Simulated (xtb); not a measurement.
C3H6FNSi, SMILES NC(=C=C[SiH3])F. All values are semi-empirical tight-binding results from xtb (GFN2-xTB unless named), good for trends rather than for accurate numbers. Geometry: GFN2-xTB. The structure was generated by enumeration; whether it is a known compound was not checked. The values are those of a single conformer.

Optimised geometry:

Bonded distances (Å): N1–C2 1.393, N1–H7 1.011, N1–H8 1.008, C2–F3 1.364, C2–C4 1.306, C4–C5 1.299, C5–Si6 1.894, C5–H9 1.086, Si6–H10 1.459, Si6–H11 1.467, Si6–H12 1.465. Angles (°): C2–N1–H7 112.9, C2–N1–H8 113.5, H7–N1–H8 112.9, N1–C2–F3 111.6, N1–C2–C4 128.2, F3–C2–C4 120.3, C2–C4–C5 172.1, C4–C5–Si6 124.4, C4–C5–H9 118.9, Si6–C5–H9 116.6, C5–Si6–H10 109.8, C5–Si6–H11 107.4, C5–Si6–H12 107.9, H10–Si6–H11 110.8, H10–Si6–H12 111.4, H11–Si6–H12 109.4.
Charge 0, spin multiplicity 1.

* **orbital gap**: 3.17 eV
* **dipole moment**: 2.68 D
* **zero-point energy**: 48.5 kcal/mol
* **G − E(el) at 298.15 K (modified RRHO)**: 27.6 kcal/mol
* **static polarisability (D4 model)**: 74.2 bohr³
* **solvation energy, GFN2-xTB/ALPB(water)**: -4.6 kcal/mol
* **solvation energy, GFN2-xTB/ALPB(hexane)**: -4.6 kcal/mol

Computed atomic charges and the Wiberg bond orders between heavy atoms:
charges (e) N1 -0.30, C2 0.21, F3 -0.24, C4 -0.08, C5 -0.12, Si6 0.44, H7 0.18, H8 0.16, H9 0.04, H10 -0.09, H11 -0.10, H12 -0.09. Bond orders N1–C2 1.09, C2–F3 0.92, C2–C4 1.74, C4–C5 2.00, C5–Si6 0.86.
